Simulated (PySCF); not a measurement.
Job file and geometry (Å, from GFN2-xTB) of an NMR shielding run on `CB(C)C#C/C(F)=C(/F)Br`, C6H6BBrF2, GIAO PBE0/pcSseg-1 NMR shielding, non-relativistic, gas phase (PySCF 2.14.0, density-fitted response routines); density fitting, a coarse starting grid and PySCF grid level 2 are the driver's defaults:

```
$ OMP_NUM_THREADS=1 python probes_run.py task.json out

{"job": {"kind": "nmr", "xc": "PBE0", "basis": "pcSseg-1"}, "charge": 0, "multiplicity": 1}
C     -2.272529    -1.265527     0.470981
B     -1.333751    -0.077865     0.038172
C     -1.900201     1.306487    -0.451871
C      0.161482    -0.277052     0.095926
C      1.369557    -0.384964     0.124438
C      2.762601    -0.545873     0.170732
F      3.238132    -1.736011     0.590798
C      3.630134     0.416957    -0.178680
F      4.949332     0.267381    -0.135197
Br     3.074146     2.105280    -0.776265
H     -2.065327    -1.563711     1.498456
H     -3.331857    -1.035432     0.396199
H     -2.077052    -2.150081    -0.134721
H     -2.541490     1.167429    -1.321644
H     -2.535650     1.749271     0.314338
H     -1.135127     2.032653    -0.713072
```

**Question.** What does the program print?

**Answer.** 
```
coarse grid: 69024 points
cycle   1  E = -3029.5651684252  dE =  2.738e-01  |g| = 1.083e+00  |ddm| = 4.170e+00
cycle   2  E = -3029.1487974330  dE =  4.164e-01  |g| = 1.616e+00  |ddm| = 2.696e+00
cycle   3  E = -3029.6808223240  dE = -5.320e-01  |g| = 4.676e-01  |ddm| = 2.108e+00
cycle   4  E = -3029.7283592055  dE = -4.754e-02  |g| = 1.738e-01  |ddm| = 4.925e-01
cycle   5  E = -3029.7345072940  dE = -6.148e-03  |g| = 6.932e-02  |ddm| = 1.657e-01
cycle   6  E = -3029.7354681275  dE = -9.608e-04  |g| = 1.705e-02  |ddm| = 6.776e-02
cycle   7  E = -3029.7355285670  dE = -6.044e-05  |g| = 6.912e-03  |ddm| = 2.055e-02
cycle   8  E = -3029.7355390559  dE = -1.049e-05  |g| = 9.456e-04  |ddm| = 8.450e-03
cycle   9  E = -3029.7355393064  dE = -2.505e-07  |g| = 2.187e-04  |ddm| = 1.329e-03
final grid: 146976 points
cycle  10  E = -3029.7355200880  dE = -2.690e-08  |g| = 2.207e-04  |ddm| = 1.539e-03
cycle  11  E = -3029.7355200754  dE =  1.257e-08  |g| = 3.145e-04  |ddm| = 5.531e-04
cycle  12  E = -3029.7355200965  dE = -2.104e-08  |g| = 7.640e-05  |ddm| = 3.713e-04
cycle  13  E = -3029.7355200979  dE = -1.371e-09  |g| = 1.552e-05  |ddm| = 7.009e-05
cycle  14  E = -3029.7355200979  dE = -4.547e-11  |g| = 6.105e-06  |ddm| = 1.618e-05
converged SCF energy = -3029.7355200979

GIAO shielding tensors (ppm)
atom      isotropic    diamagn.    paramagn.     s11        s22        s33       span
  0 C      171.680     251.882     -80.202    145.840    183.143    186.059     40.219
  1 B       29.126     191.556    -162.430    -51.154     14.979    123.553    174.707
  2 C      171.519     253.406     -81.887    146.634    181.918    186.005     39.370
  3 C       62.034     257.308    -195.274    -34.596      3.205    217.493    252.089
  4 C       64.522     268.199    -203.676      1.180     17.228    175.159    173.979
  5 C       47.968     246.348    -198.380    -19.966     79.837     84.032    103.997
  6 F      300.530     471.260    -170.730    235.294    297.012    369.286    133.992
  7 C       17.378     255.776    -238.398    -40.910     45.369     47.675     88.585
  8 F      239.858     467.803    -227.945    177.110    214.974    327.490    150.380
  9 Br    1933.091    3123.713   -1190.622   1411.362   1593.094   2794.816   1383.453
 10 H       30.731      29.904       0.827     26.611     29.532     36.050      9.439
 11 H       30.536      29.005       1.530     26.805     29.715     35.086      8.282
 12 H       30.728      29.907       0.821     26.605     29.537     36.042      9.437
 13 H       30.747      29.519       1.228     27.002     29.026     36.213      9.211
 14 H       30.742      29.522       1.220     26.997     29.033     36.196      9.199
 15 H       30.376      32.492      -2.116     25.594     30.180     35.354      9.760
```

Relativistic effects, spin–orbit coupling among them, are left out; they matter for Br and for the light atoms bonded to it.

Size and cost of the density-fitted run: 224 basis functions, 98 s wall time on 1 thread of an Arm Neoverse N1, shared host; peak memory 1 GiB.
